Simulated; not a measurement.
`[OH][GeH]([F])[CH2]Cl` + NH₃ → `N[CH2][GeH]([OH])[F]` + HCl  (substitution at a C–Cl bond)

Gas-phase electronic energies from the program, PBE0-D4/def2-TZVP geometries. CCSD(T)/CBS adds triple-zeta CCSD(T) − MP2 to the extrapolated MP2 energy (def2 sets, frozen cores). This one scheme is used for every species. DFT in def2-TZVPP. B3LYP here is the variant with VWN-RPA as its local correlation; programs differ in this. For Ge outer-core shells are correlated without core-valence functions, which leaves a few kJ/mol of doubt a bond. Scalar relativity is left out up to krypton. One conformer a species, not always the lowest.

Problem. Is it downhill or uphill in electronic energy at CCSD(T)/CBS, and by how much? (Best estimate.)

Solution. The program gave: Uphill: ΔE = +15.1 kJ/mol.

Problem. What do these levels give: B3LYP-D4, r2SCAN, PBE0, B3LYP, MP2/CBS(def2), CCSD/CBS(def2)? (An estimate is asked.)

Solution. The program gave: B3LYP-D4 13.6, r2SCAN 15.5, PBE0 12.4, B3LYP 13.0, MP2/CBS(def2) 18.2, CCSD/CBS(def2) 13.4 kJ/mol.

Largest T1 diagnostic among the species: 0.011.

Wall-clock times of runs on species here (2 to 11 atoms): PBE0-D4/def2-TZVPP single point (4 runs), 0.2 to 3.4 s each; CCSD(T)/def2-TZVPP single point (4 runs), 0.25 s to 5.4 min each. They ran on 2 to 4 threads of various AMD EPYC and Arm Neoverse processors (where recorded). Some hosts were shared, and the program was a development build.
